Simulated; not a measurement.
Reaction: BaCl2 (SMILES [Cl][Ba][Cl]) → BaCl2+ (parent SMILES [Cl][Ba][Cl], doublet) + e-
Each species at its own B3LYP-D3(BJ)/def2-TZVP minimum. In the cation the two chlorines have drawn together into a Cl2- unit bound side-on to Ba2+, so the adiabatic value includes this rearrangement.

Wanted: adiabatic ionisation energy (electronic), in eV. UHF or UKS for unpaired electrons; spin-orbit terms are left out. Correlated methods leave the cores frozen (noble-gas shells, and filled d and f shells in the p block). Past Kr the def2 sets carry scalar-relativistic core potentials. CBS(X,Y): correlation extrapolated as X^-3, Hartree-Fock from the larger set. A bracket is a step between two methods taken in the basis named. The UHF reference of BaCl2+ (parent SMILES [Cl][Ba][Cl], doublet) is spin-contaminated (<S^2> up to 0.03 over the pure value in the sets run). The spin of BaCl2+ (parent SMILES [Cl][Ba][Cl], doublet) was assumed, and the state is the lowest solution found for it.

CCSD(T)/CBS(def2-TZVPP,def2-QZVPP) + [CCSDT(Q) - CCSD(T)]/def2-TZVPP gives 8.93 eV.

Problem. What does PBE/def2-TZVPD give here, and how do the other levels compare?

Solution. PBE gives 8.60 eV, 0.33 eV below it. Differences of the others: B3LYP/def2-TZVPD -0.11; B2PLYP/def2-TZVPD -0.14; CCSD(T)/CBS(def2-TZVPP,def2-QZVPP) 0.01 eV.
